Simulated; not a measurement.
Values are calculated unless marked as measured or tabulated.
All-electron atom: Bh+ in [Rn] 5f13 6d4 7s2 7p1 (not the ground configuration). Level of theory: Dirac Kohn-Sham, LDA (Slater exchange, Perdew-Wang correlation), spin-unpolarised, spherical densities, finite nucleus; open shells are shared between the two j in proportion to 2j + 1; Fermi nuclear charge, rms radius 5.97 fm (estimated from 0.836 A^(1/3) + 0.57 fm) (a radial shooting solver on a logarithmic mesh with Libxc functionals).

Unscreened Slater integrals over Kohn-Sham orbitals (cm^-1). Large and small components are both included.

integral,value
"F0(7p3/2,7p3/2)",52259
"F2(7p3/2,7p3/2)",28658
"F0(7p3/2,7p1/2)",57059
"G2(7p3/2,7p1/2)",27614
"F0(7p3/2,6d5/2)",63184
"F2(7p3/2,6d5/2)",22514
"G1(7p3/2,6d5/2)",11295
"G3(7p3/2,6d5/2)",8897.8
"F0(7p3/2,7s1/2)",60229
"G1(7p3/2,7s1/2)",28057
"F0(7p1/2,7p1/2)",64343
"F0(7p1/2,6d5/2)",75024
"G3(7p1/2,6d5/2)",17993
"F0(7p1/2,7s1/2)",69640
"G1(7p1/2,7s1/2)",46091
"F0(6d5/2,6d5/2)",101390
"F2(6d5/2,6d5/2)",53774
"F4(6d5/2,6d5/2)",35877
"F0(6d5/2,7s1/2)",85506
"G2(6d5/2,7s1/2)",32097
"F0(7s1/2,7s1/2)",77023

Timing: the run behind this took 0.23 s of wall time on one thread (processor not recorded).
